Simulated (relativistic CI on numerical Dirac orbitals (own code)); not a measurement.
**Cf⁵⁺: 5f valence photoemission**

Computed with this model: Dirac-Coulomb-Breit CI, KLI orbitals optimised for each configuration, a model potential for QED, valence Slater integrals scaled by 0.9, multiplet model of photoemission in the sudden approximation; configurations [Rn] 5f7 → [Rn] 5f6; 80 K; Lorentzian 0.14 eV and Gaussian 0.3 eV FWHM. Energies are those of the free ion, without screening or charge transfer. The energies are binding energies and can lie tens of eV above those of solids. S is read from ⟨S²⟩ = S(S + 1).

Field parameters in Wybourne normalisation; cubic f-shell fields have B⁴₄ = √(5/14) B⁴₀ and B⁶₄ = −√(7/2) B⁶₀. The field is a parameter set, without covalency.

free ion: ground-state S = 3.27, centroid 74.88 eV. Peaks (eV, height): 72.8 (7), 73.5 (18), 74.1 (29), 74.6 (41), 75.3 (100), 76.3 (7).

Oh, B40 = 10580, B60 = 3030 cm⁻¹: ground-state S = 3.26, centroid 74.87 eV. Peaks (eV, height): 72.7 (9), 73.4 (24), 74.0 (39), 75.3 (100), 76.2 (12).

Strongest unbroadened transitions for Oh, B40 = 10580, B60 = 3030 cm⁻¹:

| Energy (eV) | Relative strength |
| --- | --- |
| 72.70 | 12.8 |
| 73.39 | 34.4 |
| 73.40 | 24.3 |
| 73.89 | 29.4 |
| 74.04 | 66.5 |
| 74.48 | 34.7 |
| 74.53 | 42.3 |
| 74.78 | 34.2 |
| 74.91 | 14.5 |
| 74.93 | 28.9 |
| 74.94 | 48.2 |
| 75.05 | 60.6 |
| 75.21 | 29.4 |
| 75.22 | 51.3 |
| 75.37 | 100.0 |
| 75.39 | 17.6 |
| 75.49 | 46.5 |
| 75.52 | 15.6 |
